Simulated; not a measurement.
Br II, configuration [Ar] 3d10 4s2 4p4.

Calculated with a radial shooting solver on a logarithmic mesh with Libxc functionals: Dirac Kohn-Sham, BLYP, spin-unpolarised, spherical densities, finite nucleus; open shells are shared between the two j in proportion to 2j + 1; Fermi nuclear charge, rms radius 4.1629 fm.

Energy parts (eV):
| part | energy |
|---|---|
| total | -70927.904 |
| kinetic | 72734.585 |
| electron-nucleus | -170931.007 |
| Hartree | 29780.548 |
| exchange-correlation | -2512.030 |

Orbitals (lengths in bohr, moments of r in powers of bohr; <r^-3> diverges for s and p1/2; r(max) is where P^2 peaks; r(90%) holds 90 % of the orbital's charge):
| orbital | occ. | eigenvalue (eV) | <r^-3> | r(max) | <r^2> | r(90%) | small-component weight |
|---|---|---|---|---|---|---|---|
| 1s1/2 | 2 | -13327.68 | - | 0.02791 | 0.002460 | 0.0764 | 1.61e-02 |
| 2s1/2 | 2 | -1743.773 | - | 0.1593 | 0.04231 | 0.293 | 3.18e-03 |
| 2p1/2 | 2 | -1571.718 | - | 0.1252 | 0.03251 | 0.266 | 3.18e-03 |
| 2p3/2 | 4 | -1524.177 | 1299 | 0.1284 | 0.03395 | 0.272 | 3.10e-03 |
| 3s1/2 | 2 | -248.8123 | - | 0.4841 | 0.3500 | 0.822 | 7.66e-04 |
| 3p1/2 | 2 | -189.0124 | - | 0.4752 | 0.3638 | 0.851 | 7.15e-04 |
| 3p3/2 | 4 | -182.1659 | 188.8 | 0.4839 | 0.3776 | 0.867 | 6.95e-04 |
| 3d3/2 | 4 | -78.4008 | 23.86 | 0.4289 | 0.4287 | 0.969 | 5.74e-04 |
| 3d5/2 | 6 | -77.3135 | 23.08 | 0.4316 | 0.4346 | 0.976 | 5.68e-04 |
| 4s1/2 | 2 | -30.2695 | - | 1.401 | 3.039 | 2.42 | 1.20e-04 |
| 4p1/2 | 1.33333 | -17.7046 | - | 1.599 | 4.374 | 2.95 | 8.58e-05 |
| 4p3/2 | 2.66667 | -17.1287 | 15.93 | 1.630 | 4.549 | 3.01 | 8.28e-05 |

The highest occupied level is 4p3/2 at -17.129 eV. Summed over all electrons, <r^2> = 31.59 bohr^2, which gives a Langevin (diamagnetic) susceptibility term of -25 x 10^-6 cm^3/mol.

The calculation behind this took 0.14 s (wall time) on one thread (processor not recorded).
